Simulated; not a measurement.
Results of a calculation; reference values are marked as such.
Md II, configuration [Rn] 5f13 7s1.

Code: a radial shooting solver on a logarithmic mesh with Libxc functionals. Model: scalar-relativistic Kohn-Sham, PBE, spin-unpolarised, spherical densities, point nucleus.

Energy parts (hartree):
| part | energy |
|---|---|
| total | -35653.7553 |
| kinetic | 44093.5891 |
| electron-nucleus | -92247.8130 |
| Hartree | 13061.8226 |
| exchange-correlation | -561.3539 |

Orbitals (lengths in bohr, moments of r in powers of bohr):
[
 {"orbital": "1s", "occ.": "2", "eigenvalue (hartree)": "-5391.114", "<r^4>": "1.158e-07", "<1/r>": "148.2"},
 {"orbital": "2s", "occ.": "2", "eigenvalue (hartree)": "-1046.151", "<r^4>": "0.00001511", "<1/r>": "34.91"},
 {"orbital": "2p", "occ.": "6", "eigenvalue (hartree)": "-834.2577", "<r^4>": "0.00001547", "<1/r>": "27.27"},
 {"orbital": "3s", "occ.": "2", "eigenvalue (hartree)": "-271.8298", "<r^4>": "0.0005323", "<1/r>": "12.70"},
 {"orbital": "3p", "occ.": "6", "eigenvalue (hartree)": "-214.3273", "<r^4>": "0.0006938", "<1/r>": "10.60"},
 {"orbital": "3d", "occ.": "10", "eigenvalue (hartree)": "-172.0744", "<r^4>": "0.0005441", "<1/r>": "9.712"},
 {"orbital": "4s", "occ.": "2", "eigenvalue (hartree)": "-72.98192", "<r^4>": "0.01028", "<1/r>": "5.563"},
 {"orbital": "4p", "occ.": "6", "eigenvalue (hartree)": "-54.30902", "<r^4>": "0.01517", "<1/r>": "4.740"},
 {"orbital": "4d", "occ.": "10", "eigenvalue (hartree)": "-38.20615", "<r^4>": "0.01860", "<1/r>": "4.272"},
 {"orbital": "4f", "occ.": "14", "eigenvalue (hartree)": "-22.02566", "<r^4>": "0.01866", "<1/r>": "3.933"},
 {"orbital": "5s", "occ.": "2", "eigenvalue (hartree)": "-16.98533", "<r^4>": "0.1655", "<1/r>": "2.579"},
 {"orbital": "5p", "occ.": "6", "eigenvalue (hartree)": "-10.99072", "<r^4>": "0.2857", "<1/r>": "2.176"},
 {"orbital": "5d", "occ.": "10", "eigenvalue (hartree)": "-5.45402", "<r^4>": "0.5491", "<1/r>": "1.829"},
 {"orbital": "5f", "occ.": "13", "eigenvalue (hartree)": "-0.45249", "<r^4>": "5.186", "<1/r>": "1.246"},
 {"orbital": "6s", "occ.": "2", "eigenvalue (hartree)": "-2.53505", "<r^4>": "4.113", "<1/r>": "1.085"},
 {"orbital": "6p", "occ.": "6", "eigenvalue (hartree)": "-1.18354", "<r^4>": "12.38", "<1/r>": "0.8162"},
 {"orbital": "6d", "occ.": "0", "eigenvalue (hartree)": "-0.22428", "<r^4>": "245.5", "<1/r>": "0.4222"},
 {"orbital": "7s", "occ.": "1", "eigenvalue (hartree)": "-0.35573", "<r^4>": "273.3", "<1/r>": "0.3608"},
 {"orbital": "7p", "occ.": "0", "eigenvalue (hartree)": "-0.18919", "<r^4>": "1128", "<1/r>": "0.2492"}
]

The highest occupied level is 7s at -9.680 eV. The density falls to 0.001 e/bohr^3 at r = 4.31 bohr.

Timing: the calculation behind this took 0.22 s of wall time on one thread of Arm Neoverse V2. The host was shared with other jobs.
